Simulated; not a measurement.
Q: Isoelectronic series with 67 electrons, all held in the configuration [Xe] 4f11 6s2, which need not be the ground one along the series. Calculated with a radial shooting solver on a logarithmic mesh with Libxc functionals: Dirac Kohn-Sham, BLYP, spin-unpolarised, spherical densities, point nucleus; open shells fill j = l - 1/2 first. Total energies (hartree) and orbital eigenvalues (Ry):

ion    E (hartree)      4f7/2      4f5/2
Ho     -12629.3656   -0.17658   -0.24818
Hf5+   -15089.9933   -7.97690   -8.12510
Ir10+  -17821.5462  -20.09282  -20.35253
Pb15+  -20837.0776  -35.77048  -36.18643
Fr20+  -24153.8544  -54.77471  -55.40196
U25+   -27793.9312  -76.98870  -77.89346
Bk30+  -31785.6936  -102.3408  -103.6013
No35+  -36166.4736  -130.7793  -132.4866
Bh40+  -40986.9765  -162.2606  -164.5194
Ts50+  -52272.0325  -234.1718  -237.9045

Estimate the row of Cn45+.

A: E (hartree) -46319.2129; 4f7/2 -196.7416; 4f5/2 -199.6707.

Run times: 11 timed runs behind this took 0.2 to 0.34 s of wall time each (median 0.25 s), on one thread (processor not recorded).
